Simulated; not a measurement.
Program: an electronic-structure code.

Input file:

```yaml
crystal:
  lattice:
    - [0.0, 5.43, 5.43]
    - [5.43, 0.0, 5.43]
    - [5.43, 5.43, 0.0]
  atoms:
    - { symbol: Si, position: [0.00371045, 0.00479829, 0.00322864] }
    - { symbol: Si, position: [0.12456423, 0.12637468, 0.12378835] }
    - { symbol: Si, position: [0.00405401, 0.00480334, 0.48684319] }
    - { symbol: Si, position: [0.12919631, 0.12963374, 0.62006974] }
    - { symbol: Si, position: [0.0035943, 0.48932123, 0.00305227] }
    - { symbol: Si, position: [0.12881365, 0.62180566, 0.12832517] }
    - { symbol: Si, position: [-0.0032374, 0.5016512, 0.50035194] }
    - { symbol: Si, position: [0.12905518, 0.62170794, 0.61998943] }
    - { symbol: Si, position: [0.48759005, 0.00480709, 0.00342762] }
    - { symbol: Si, position: [0.62062519, 0.12963051, 0.12865837] }
    - { symbol: Si, position: [0.50114636, -0.00317205, 0.50066769] }
    - { symbol: Si, position: [0.62075501, 0.12965482, 0.62017349] }
    - { symbol: Si, position: [0.50082865, 0.50168728, -0.00370448] }
    - { symbol: Si, position: [0.620583, 0.62178037, 0.12847074] }
    - { symbol: Si, position: [0.50102552, 0.50164944, 0.50049035] }
    - { symbol: Si, position: [0.6250752, 0.62516838, 0.62459654] }
    - { symbol: As, position: [0.87458077, 0.87641426, 0.87370116] }
magnetization:
  spin_polarized: true
basis:
  ecutwfc: 420.0
kpoints:
  mp_grid: { grid: [2, 2, 2] }
hamiltonian:
  xc: pbesol
  pseudopotentials: { kind: paw, paw: { folder: soft_1 } }
scf:
  occupations: { method: fermi_dirac, width: 0.05 }
  lower_state_search: "off"
  max_iter: 83
neb:
  images: 0
  f_tol: 0.05
  max_iterations: 8
  order_check: false
  max_displacement: 0.5
  optimiser: fire
  final_atoms:
    - { symbol: Si, position: [6.969e-05, 0.00263835, -0.00033076] }
    - { symbol: Si, position: [0.12454141, 0.12496216, 0.12449166] }
    - { symbol: Si, position: [0.00365108, 0.0043333, 0.49642063] }
    - { symbol: Si, position: [0.12400731, 0.12449069, 0.62793371] }
    - { symbol: Si, position: [0.00409144, 0.49707207, 0.00397956] }
    - { symbol: Si, position: [0.1232936, 0.63080272, 0.12321175] }
    - { symbol: Si, position: [0.00434083, 0.49670758, 0.49540993] }
    - { symbol: Si, position: [0.13701836, 0.62121233, 0.62112176] }
    - { symbol: Si, position: [0.49647858, 0.00441009, 0.00363329] }
    - { symbol: Si, position: [0.62831423, 0.12441218, 0.12383708] }
    - { symbol: Si, position: [0.49604767, 0.00462542, 0.49588549] }
    - { symbol: Si, position: [0.6206387, 0.13807353, 0.62066908] }
    - { symbol: Si, position: [0.49550579, 0.49664913, 0.004274] }
    - { symbol: Si, position: [0.62119756, 0.62129745, 0.13688068] }
    - { symbol: Si, position: [0.49991569, 0.50136245, 0.49973131] }
    - { symbol: Si, position: [0.62119018, 0.6214095, 0.62110771] }
    - { symbol: As, position: [0.7497528, 0.75083344, 0.74970778] }
```

Run as:

```bash
$ dft run input.yaml --threads 2 --pin off --max-ram 5120MiB --backend cpu --events-out ev --progress --plain --runs-dir out
```

Task: What happens when this is run?

Result: The input was rejected before any iteration.

```
Error: invalid value for `neb.images`: must be ≥ 1; got 0
```

The PBEsol path search behind this (17 atoms in its input) lasted 0.06 s of wall time on 2 threads of Intel Xeon at 2.5 GHz (Skylake/Cascade Lake). The host was shared, so the time is rough. The program was a development build.
